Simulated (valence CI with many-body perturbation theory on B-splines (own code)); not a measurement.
## Hyperfine factors and g values of Th59+

Computed by configuration interaction combined with many-body perturbation theory (CI+MBPT): three valence electrons over a frozen Dirac-Fock core [Ar] 3d10, radial functions for each j: 11 s, 11 p, 9 d, 7 f, 5 g, 2 h, 1 i, with the one-electron correlation potential Σ1, the two-electron term Σ2, the three-electron term Σ3, Breit, model QED; selected CI, second order for the rest (own B-spline code, finite nucleus).

No measured spectrum was set against this ion. As an estimate, large intervals hold to a few tenths of a per cent, small ones and those within an open d or f shell to about a per cent.

A/g_I is the dipole constant over the nuclear g factor μ/I (μ in nuclear magnetons, uniformly magnetised nucleus), B/Q the quadrupole constant per barn. Both hold the static response of the core; the bare values leave it out. Large factors of s and p1/2 electrons are usually good to 5 to 10 %; those of open d and f shells near neutrality can be off by tens of per cent, and small factors of p3/2, d and f electrons come from cancelling terms and can be off by a factor of two or in sign, in half-filled shells by more. B is blank for J = 1/2, where it vanishes, and for nearly pure S terms. Energies count from the lowest level.

Levels are named by their leading jj configuration (3d3/2^4 stands for four electrons in 3d with j = 3/2), which in mixed levels can hold well under half, so a name can repeat and another be missing. Letters in brackets count levels of one name in rising energy.

| Level | E (Ry) | g | A/g_I (MHz) | A/g_I bare | B/Q (MHz/b) | B/Q bare |
| --- | --- | --- | --- | --- | --- | --- |
| (4s^2 4p1/2) J=1/2 | 0.000 | 0.654 | 1670000 | 1620000 |  |  |
| (4s 4p1/2^2) J=1/2 | 10.386 | 2.087 | 4750000 | 4620000 |  |  |
| (4s^2 4p3/2) J=3/2 | 20.614 | 1.326 | 132000 | 127000 | 279000 | 272000 |
| (4s 4p1/2 4p3/2) J=3/2 [a] | 29.620 | 1.634 | 1020000 | 991000 | 227000 | 221000 |
| (4s 4p1/2 4p3/2) J=5/2 | 30.472 | 1.338 | 1360000 | 1320000 | 233000 | 227000 |
| (4s 4p1/2 4p3/2) J=3/2 [b] | 31.611 | 1.002 | 76200 | 73700 | 148000 | 144000 |
| (4s 4p1/2 4p3/2) J=1/2 | 31.790 | 1.279 | -1890000 | -1840000 |  |  |
| (4s^2 4d3/2) J=3/2 | 36.827 | 0.804 | 50400 | 51100 | 49100 | 48800 |
| (4s^2 4d5/2) J=5/2 | 40.916 | 1.198 | 42600 | 42700 | 49400 | 48900 |
| (4p1/2^2 4p3/2) J=3/2 | 41.936 | 1.315 | 137000 | 133000 | 263000 | 257000 |
| (4s 4p1/2 4d3/2) J=3/2 [a] | 45.030 | 0.508 | -411000 | -399000 | 52600 | 51900 |
| (4s 4p1/2 4d3/2) J=5/2 | 45.825 | 1.023 | 1300000 | 1270000 | 27200 | 27400 |
| (4s 4p1/2 4d3/2) J=1/2 | 47.087 | 0.413 | -2030000 | -1970000 |  |  |
| (4s 4p1/2 4d3/2) J=3/2 [b] | 47.301 | 1.262 | 1290000 | 1260000 | 34700 | 34100 |
| (4s 4p1/2 4d5/2) J=5/2 [a] | 50.071 | 1.360 | 451000 | 440000 | 50800 | 50100 |
| (4s 4p1/2 4d5/2) J=7/2 | 50.695 | 1.237 | 926000 | 902000 | 17900 | 18100 |
| (4s 4p3/2^2) J=5/2 | 50.747 | 1.440 | 1060000 | 1030000 | 52800 | 51500 |
| (4s 4p1/2 4d5/2) J=5/2 [b] | 51.275 | 1.033 | -12700 | -10500 | 57600 | 56600 |
| (4s 4p1/2 4d5/2) J=3/2 | 51.439 | 1.110 | -1160000 | -1130000 | 23300 | 23200 |
| (4s 4p3/2^2) J=1/2 | 52.372 | 1.942 | 4780000 | 4650000 |  |  |
| (4s 4p3/2^2) J=3/2 | 52.684 | 1.195 | -794000 | -773000 | -38800 | -37900 |
| (4p1/2^2 4d3/2) J=3/2 | 57.014 | 0.780 | 66100 | 64700 | 50500 | 50100 |
| (4s^2 4f5/2) J=5/2 | 57.515 | 0.851 | 6490 | 7950 | 18700 | 17100 |
| (4s^2 4f7/2) J=7/2 | 58.854 | 1.138 | 18200 | 18900 | 17700 | 15300 |
| (4p1/2^2 4d5/2) J=5/2 | 61.893 | 1.190 | 4760 | 7480 | 42300 | 41800 |
| (4p1/2 4p3/2^2) J=3/2 | 62.181 | 1.441 | -167000 | -162000 | 16400 | 16000 |
| (4p1/2 4p3/2^2) J=5/2 | 62.303 | 1.180 | 454000 | 441000 | 15000 | 14700 |
| (4p1/2 4p3/2^2) J=1/2 | 63.063 | 0.657 | 1660000 | 1620000 |  |  |
| (4s 4p3/2 4d3/2) J=3/2 [a] | 66.468 | 1.291 | 567000 | 551000 | -4440 | -4850 |
| (4s 4p3/2 4d3/2) J=1/2 [a] | 66.482 | 2.250 | 2320000 | 2260000 |  |  |
| (4s 4p3/2 4d3/2) J=5/2 [a] | 66.502 | 1.237 | 695000 | 676000 | 101000 | 98500 |
| (4s 4p1/2 4f5/2) J=5/2 [a] | 66.621 | 0.711 | -274000 | -265000 | 14200 | 12600 |
| (4s 4p3/2 4d3/2) J=7/2 | 66.887 | 1.231 | 752000 | 732000 | 298000 | 291000 |
| (4s 4p1/2 4f5/2) J=7/2 | 67.256 | 0.999 | 890000 | 867000 | -11500 | -12400 |
| (4s 4p1/2 4f5/2) J=5/2 [b] | 67.695 | 1.057 | 621000 | 605000 | 37500 | 35700 |
| (4s 4p1/2 4f5/2) J=3/2 | 67.753 | 0.642 | -1260000 | -1220000 | -2740 | -3340 |
| (4s 4p3/2 4d3/2) J=3/2 [b] | 68.026 | 0.979 | 199000 | 195000 | -150000 | -146000 |
| (4s 4p1/2 4f7/2) J=7/2 [a] | 68.086 | 1.218 | 218000 | 214000 | 10700 | 8350 |
| (4s 4p3/2 4d3/2) J=5/2 [b] | 68.624 | 0.951 | -265000 | -257000 | 183000 | 179000 |
| (4s 4p3/2 4d3/2) J=1/2 [b] | 68.654 | 0.583 | 867000 | 846000 |  |  |

**Question.** Take the isotope of mass number 229, with I = 5/2, μ = 0.46 μN and Q = 3.11 b. What is the hyperfine structure of (4s^2 4p1/2) J=1/2?

**Answer.** From the table A = 307000 MHz. Shifts from the centre of gravity in MHz: F = 2: -537000, F = 3: 384000.

Time and hardware: the calculation behind this needed 2.5 min of wall time on one thread of Intel Xeon Platinum 8259CL (Skylake/Cascade Lake). The host was shared with other jobs.
